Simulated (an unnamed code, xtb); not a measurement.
One start relaxed at several levels (xtb for GFN2-xTB, else the unnamed code in def2-TZVPD; the unnamed code runs restricted): C2H7Si2 (charge -1), drawn as CC(=[SiH2])[SiH2-].

```xyz
11

Si     0.1078     1.6982    -0.2624
C     -0.6286    -0.8432    -1.0283
Si     0.6965    -0.6584     1.5495
C      0.0423     0.0422    -0.0260
H     -0.4530     2.2884    -1.4869
H      0.7249     2.5659     0.7521
H     -0.3025    -1.8965    -0.8976
H     -1.7291    -0.7896    -0.8930
H     -0.3715    -0.5295    -2.0628
H      0.6035    -2.1036     1.8040
H      1.3096     0.2262     2.5514
```
Charge -1, spin multiplicity 1.

Bonds are judged by distance (1.2 times the sum of covalent radii, 1.32 for bridging hydrogen, 1.5 where pieces are held stiffly; atoms across a flat four-ring of two O, N, S or halogen bridges, and doubly bridged s-block atoms, are not joined).

```
level       first stationary point  lowering from it (kcal/mol)  final structure  point group  C–C bonds (Å)  C–Si bonds (Å)   C–H bonds (Å)  lowest mode (cm⁻¹)  rough cost (core-s, shared machine)
----------  ----------------------  ---------------------------  ---------------  -----------  -------------  --------------  --------------  ------------------  -----------------------------------
GFN2-xTB                   minimum                          0.0       same bonds           Cs          1.507           1.808  1.095 to 1.096                 118                                    -
PBE-D3(BJ)                 minimum                          0.0       same bonds           Cs              …               …               …                   …                                  200
```

Problem. Estimate the withheld PBE-D3(BJ) entries.

Solution. 
- PBE-D3(BJ), C–C bonds (Å): 1.522
- PBE-D3(BJ), C–Si bonds (Å): 1.829 to 1.830
- PBE-D3(BJ), C–H bonds (Å): 1.105
- PBE-D3(BJ), lowest mode (cm⁻¹): 101

GFN2-xTB: Another start of this set ends 26.5 kcal/mol lower at this level ([SiH3]/[C-]=C\[SiH3]; C1).
PBE-D3(BJ): Another start of this set ends 35.7 kcal/mol lower at this level (bonds 4 C–H, 4 C–Si, 3 H–Si; Cs).
